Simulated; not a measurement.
A made-up structure of C$_{2}$H$_{4}$BS (charge -1), closed shell:

```tsv
atom	x (Å)	y (Å)	z (Å)
C1	-2.3305	-0.5064	-0.4500
B2	-1.0453	-0.7851	-0.3186
S3	0.7001	-1.1716	-0.1417
C4	1.4009	0.4444	0.2998
H5	-3.3726	-0.2865	-0.5579
H6	-1.4619	-0.8925	0.7479
H7	2.4803	0.3250	0.4347
H8	0.9561	0.8104	1.2269
```

It is relaxed with PBE-D4/def2-SVPD and then PBE0-D4/def2-TZVPD. Atoms count as bonded within 1.22 times the sum of their covalent radii (H–H: 0.88 Å). The end point is not checked to be a true minimum.

Does its bonding change? (A judgement: the text doesn't fix the answer.)

By the calculation: Yes. Formed: C1–H6; broken: B2–H6.

Where it ends: The first stage lowers the energy by 2.71 eV in 24 steps. It ends as C₂H₄BS ([CH2][B][S][CH2]), total charge -1:
```
atom    x (Å)    y (Å)    z (Å)
  C1  -2.2454  -0.7408   0.0213
  B2  -0.8492  -0.8080  -0.1648
  S3   0.8099  -0.8200  -0.5682
  C4   1.7456   0.5182   0.1599
  H5  -2.8809  -0.0642  -0.5465
  H6  -2.7715  -1.3484   0.7534
  H7   2.4551   0.0444   0.8528
  H8   1.0637   1.1564   0.7330
```

Labels in which every atom is bracketed show which atoms are joined, not bond orders.

For scale, one of the runs: PBE0-D4/def2-TZVPD relaxation, 193 basis functions, launched by `dft run in.yaml --threads 2 --pin off --events-out ev --progress --plain --max-ram 4352MiB`. The run took about 23 s on 2 CPU threads of an AMD EPYC 9R45 (shared host).
